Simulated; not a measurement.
`[SiH3]C#[C][GeH3]` → `C#C[SiH3]` + `[GeH2]`  (germylene formation by 1,1-elimination)

Computed with an electronic-structure code on PBE0-D4/def2-TZVP structures; ΔE is electronic, products minus reactants. CCSD(T)/CBS adds triple-zeta CCSD(T) − MP2 to the extrapolated MP2 energy (def2 sets, frozen cores). DFT in def2-TZVPP. HSE06 is defined as in plane-wave codes. For Ge outer-core shells are correlated without core-valence functions, which leaves a few kJ/mol of doubt a bond. Scalar relativity is left out up to krypton.

| level | ΔE (kJ/mol) |
| --- | --- |
| PBE-D4 | 183.1 |
| HSE06-D4 | 192.9 |
| PBE-QIDH | 208.0 |
| PBE | 176.7 |
| PBE0 | 187.4 |
| BHLYP | 172.7 |
| MP2/def2-TZVPP | 213.4 |
| CCSD/def2-TZVPP | 189.6 |

**Question.** What does CCSD(T)/CBS give? (An estimate is asked.)

**Answer.** The program gave: +188.1 kJ/mol. The listed levels differ from it by -5.0, 4.8, 19.9, -11.4, -0.7, -15.4, 25.3, 1.5 kJ/mol.

Largest T1 diagnostic among the species: 0.013.

Leaving LDA and LC-ωPBE aside and taking each functional with its dispersion term where it has one, the values, not all of them listed here, spread over 49.9 kJ/mol, from BLYP-D4 to PBE-QIDH. LDA lies +40.6 kJ/mol from PBE without D4. At CCSD(T), def2-SVP lies −5.1 kJ/mol from the extrapolated value and def2-TZVPP +7.3 kJ/mol. In def2-TZVPP, CCSD(T) changes the Hartree–Fock value by +31.3 kJ/mol (the triples alone add +5.7 kJ/mol) and MP2 changes it by +49.4 kJ/mol.

CCSD(T)/CBS has its own doubt, a few kJ/mol and more with outer-core shells, so smaller differences from it don't rank the levels.

Wall-clock times of runs on species here (3 to 10 atoms): CCSD(T)/def2-SVP single point (3 runs), 0.55 to 1.7 s each; PBE-D4/def2-TZVPP single point (3 runs), 0.6 to 0.85 s each; PBE0-D4/def2-TZVP relaxation (3 runs), 2.7 to 4.9 s each; PBE0-D4/def2-TZVP vibrational analysis (3 runs), 3 to 43 s each. They ran on 2 to 4 threads of AMD EPYC 9R45 (where recorded). Some hosts were shared, so the times are rough. The program was a development build.
